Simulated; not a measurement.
Results of a calculation; reference values are marked as such.
Q: Coulomb parameter of the 5d shell of the hafnium ion Hf2+ in the model configuration [Xe] 4f14 5d0.5 6s1.5, as a second difference U = [E(n + 0.5) + E(n - 0.5) - 2 E(n)] / (0.5)^2 with all orbitals relaxed. "Bare": the charge of the atom changes with n. "Screened": the 6s shell takes up the change at fixed total charge, which measures U(5d,5d) + U(6s,6s) - 2 U(5d,6s). Level of theory: Dirac Kohn-Sham, BLYP, spin-unpolarised, spherical densities, finite nucleus; open shells are shared between the two j in proportion to 2j + 1; Fermi nuclear charge, rms radius 5.347 fm (a radial shooting solver on a logarithmic mesh with Libxc functionals). Estimate both.

A: U(bare) = 10.343 eV, U(screened by 6s) = 0.823 eV.

Cost: 5 timed runs behind this took 0.13 to 0.15 s of wall time each (median 0.15 s), on one thread (processor not recorded).
